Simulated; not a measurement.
Species: Nd0.5+. Configuration: [Xe] 4f2.5 5d1 6s2 (fractional occupations, a model configuration).

All-electron calculation, Dirac Kohn-Sham, PBE, spin-unpolarised, spherical densities, point nucleus; open shells are shared between the two j in proportion to 2j + 1. Program: a radial shooting solver on a logarithmic mesh with Libxc functionals.

Energy parts (hartree):
part                       energy
total                  -9629.6198
kinetic                10386.3221
electron-nucleus      -23501.2131
Hartree                 3707.7392
exchange-correlation    -222.4680

Orbitals (lengths in bohr, moments of r in powers of bohr):
| orbital | occ. | eigenvalue (hartree) | <1/r> | <r> | <r^2> | small-component weight |
|---|---|---|---|---|---|---|
| 1s1/2 | 2 | -1594.065 | 66.06 | 0.02363 | 0.0007598 | 4.95e-02 |
| 2s1/2 | 2 | -258.1595 | 15.64 | 0.1005 | 0.01197 | 1.08e-02 |
| 2p1/2 | 2 | -244.2392 | 15.61 | 0.08422 | 0.008752 | 1.09e-02 |
| 2p3/2 | 4 | -225.1295 | 14.03 | 0.09064 | 0.01000 | 1.02e-02 |
| 3s1/2 | 2 | -56.47513 | 5.664 | 0.2660 | 0.08095 | 3.35e-03 |
| 3p1/2 | 2 | -50.53525 | 5.577 | 0.2557 | 0.07599 | 3.29e-03 |
| 3p3/2 | 4 | -46.72154 | 5.181 | 0.2681 | 0.08335 | 3.10e-03 |
| 3d3/2 | 4 | -36.38364 | 5.050 | 0.2395 | 0.06763 | 2.98e-03 |
| 3d5/2 | 6 | -35.55978 | 4.950 | 0.2434 | 0.06970 | 2.92e-03 |
| 4s1/2 | 2 | -11.66485 | 2.360 | 0.6056 | 0.4139 | 1.05e-03 |
| 4p1/2 | 2 | -9.41935 | 2.256 | 0.6215 | 0.4393 | 9.81e-04 |
| 4p3/2 | 4 | -8.58481 | 2.125 | 0.6491 | 0.4790 | 9.17e-04 |
| 4d3/2 | 4 | -4.89069 | 1.910 | 0.6952 | 0.5603 | 7.67e-04 |
| 4d5/2 | 6 | -4.74187 | 1.877 | 0.7049 | 0.5759 | 7.50e-04 |
| 4f5/2 | 1.07143 | -0.52114 | 1.368 | 0.9494 | 1.160 | 4.27e-04 |
| 4f7/2 | 1.42857 | -0.50349 | 1.356 | 0.9590 | 1.185 | 4.20e-04 |
| 5s1/2 | 2 | -1.81204 | 0.9308 | 1.433 | 2.304 | 2.37e-04 |
| 5p1/2 | 2 | -1.18551 | 0.8265 | 1.597 | 2.888 | 1.91e-04 |
| 5p3/2 | 4 | -1.06088 | 0.7798 | 1.679 | 3.193 | 1.74e-04 |
| 5d3/2 | 0.4 | -0.25967 | 0.5154 | 2.539 | 7.641 | 7.88e-05 |
| 5d5/2 | 0.6 | -0.24917 | 0.5041 | 2.594 | 7.980 | 7.56e-05 |
| 6s1/2 | 2 | -0.25094 | 0.3255 | 3.875 | 16.89 | 3.36e-05 |

The highest occupied level is 5d5/2 at -6.780 eV. Summed over all electrons, <r^2> = 78.45 bohr^2, which gives a Langevin (diamagnetic) susceptibility term of -62.1 x 10^-6 cm^3/mol.

Time and hardware: the run behind this took 0.18 s on one thread (processor not recorded).
